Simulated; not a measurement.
Results of a calculation; reference values are marked as such.
The hassium anion Hs- inside a hard spherical wall (all orbitals vanish at R), configuration held at [Rn] 5f14 6d7 7s2 and not refilled when levels cross. Code: a radial shooting solver on a logarithmic mesh with Libxc functionals. Model: scalar-relativistic Kohn-Sham, LDA (Slater exchange, VWN5 correlation), spin-polarised, spherical densities, point nucleus; open shells are filled with parallel spins first (spin-orbit coupling, left out, can overturn this in heavy ions). Eigenvalues in eV for spin up, with the zero of energy where the potential of the charges vanishes at infinity; a dash marks a level that is unbound or too diffuse for the functional's potential to be trusted. A positive occupied level is held by the wall or, in an anion where self-interaction has pushed it up, behind a barrier. The pressure on the wall is -dE/dV.

| R (bohr) | E (hartree) | kinetic (hartree) | e(6p) | e(5f) | e(7s) | e(6d) | e(7p, empty) | e(7d, empty) | pressure (GPa) |
|---|---|---|---|---|---|---|---|---|---|
| 15 | -42604.5762 | 55418.664 | -40.217 | -35.377 | -1.926 | 1.166 | 2.901 | 3.942 | 0.00188 |
| 10 | -42604.5730 | 55418.671 | -39.861 | -35.023 | -1.659 | 1.481 | 3.847 | 6.841 | 0.0478 |
| 6 | -42604.4907 | 55419.119 | -37.390 | -32.478 | 0.279 | 3.643 | 7.822 | 16.845 | 5.72 |
| 3.5 | -42602.8492 | 55426.104 | -23.654 | -17.296 | 16.657 | 17.342 | 34.644 | 62.603 | 474 |
| 2.5 | -42595.6056 | 55455.110 | 0.190 | 9.824 | 64.754 | 47.737 | 104.89 | 157.03 | 6450 |
| 2 | -42578.6078 | 55520.860 | 36.766 | 46.173 | 152.40 | 97.342 | 219.16 | 295.19 | 35700 |
| 1.5 | -42506.7139 | 55778.290 | 158.60 | 139.51 | 431.51 | 257.01 | 553.79 | 671.75 | 305000 |

Timing: 7 timed runs behind this took 0.44 to 0.58 s of wall time each (median 0.46 s), on one thread (processor not recorded).
